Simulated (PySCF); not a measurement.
This PySCF input asks for the NMR shieldings of SMILES FC1=COC[O][GeH2][CH2]1, C$_{4}$H$_{7}$FGeO$_{2}$; the geometry comes from GFN2-xTB.

```python
import basis_set_exchange as bse
import numpy as np
from pyscf import gto, dft
from pyscf.prop import nmr

atoms = """
F    -2.024285    1.784082    1.010716
C    -1.160185    1.017315    0.307317
C    -0.010952    1.549808   -0.079413
O     0.871342    0.822970   -0.852855
C     1.878788    0.209014   -0.092841
O     1.377543   -0.888550    0.587028
Ge   -0.081956   -1.620550   -0.143381
C    -1.631247   -0.367085    0.041715
H     0.283670    2.560691    0.173892
H     2.647340   -0.095936   -0.813049
H     2.313144    0.908617    0.635267
H    -0.183267   -2.821187    0.749220
H     0.230514   -1.990129   -1.571934
H    -2.255855   -0.383861   -0.853482
H    -2.259007   -0.677211    0.879889
"""
names = dict.fromkeys(["F", "C", "O", "Ge", "H"], "pcSseg-1")
basis = {el: gto.basis.parse(bse.get_basis(n, elements=[el], fmt="nwchem")) for el, n in names.items()}
mol = gto.M(atom=atoms, basis=basis, charge=0, verbose=0)
mf = dft.RKS(mol, xc="PBE0")
mf.grids.level = 2
mf.grids.alignment = dft.numint.BLKSIZE   # the property module wants whole blocks of grid points
mf.conv_tol = 1e-9
mf.kernel()

calc = nmr.RKS(mf)   # GIAO
C = mf.mo_coeff
Co = C[:, mf.mo_occ > 0]
resp = mf.gen_response(singlet=True, hermi=2)
def vind(x):   # induced exchange potential for any number of trial vectors
    d = np.einsum("pi,xij,qj->xpq", C, 2 * x.reshape(-1, C.shape[1], Co.shape[1]), Co, optimize=True)
    return np.einsum("xpq,pi,qj->xij", resp(d - d.transpose(0, 2, 1)), C, Co, optimize=True).ravel()
mo1, _ = nmr.rhf.solve_mo1(calc, with_cphf=vind)
sigma = calc.kernel(mo1)
for i, s in enumerate(sigma):   # ppm
    w = np.linalg.eigvalsh((s + s.T) / 2)
    print("%2d %-2s iso %8.1f  s11 %8.1f  s22 %8.1f  s33 %8.1f" % (i, mol.atom_pure_symbol(i), w.mean(), *w))
```

Problem. Give the expected output.

Solution. 
```
 0 F  iso    297.4  s11    224.9  s22    321.3  s33    346.0
 1 C  iso     16.9  s11    -73.4  s22     58.0  s33     66.2
 2 C  iso     48.6  s11    -30.9  s22     77.2  s33     99.5
 3 O  iso    214.0  s11    115.8  s22    233.1  s33    293.2
 4 C  iso     91.3  s11     71.8  s22     92.3  s33    109.9
 5 O  iso    265.0  s11    167.7  s22    270.3  s33    357.1
 6 Ge iso   1387.2  s11   1285.2  s22   1385.2  s33   1491.2
 7 C  iso    168.6  s11    150.5  s22    168.2  s33    187.1
 8 H  iso     24.9  s11     21.9  s22     26.1  s33     26.8
 9 H  iso     26.5  s11     21.8  s22     25.5  s33     32.2
10 H  iso     26.8  s11     22.4  s22     25.6  s33     32.5
11 H  iso     26.9  s11     20.5  s22     21.6  s33     38.7
12 H  iso     26.3  s11     20.3  s22     21.2  s33     37.6
13 H  iso     29.2  s11     24.8  s22     26.6  s33     36.4
14 H  iso     29.8  s11     25.1  s22     28.5  s33     35.8
```

These numbers come from an equivalent density-fitted implementation of the same equations, which agrees with the script to about 0.01 ppm for H and up to a few tenths of a ppm for heavy atoms, so last digits may differ.

Relativistic effects, spin–orbit coupling among them, are left out; they matter for Ge and for the light atoms bonded to it.

Size and cost of the density-fitted run: 195 basis functions, 64 s wall time on 1 thread of an Arm Neoverse N1, shared host; peak memory 0.99 GiB.
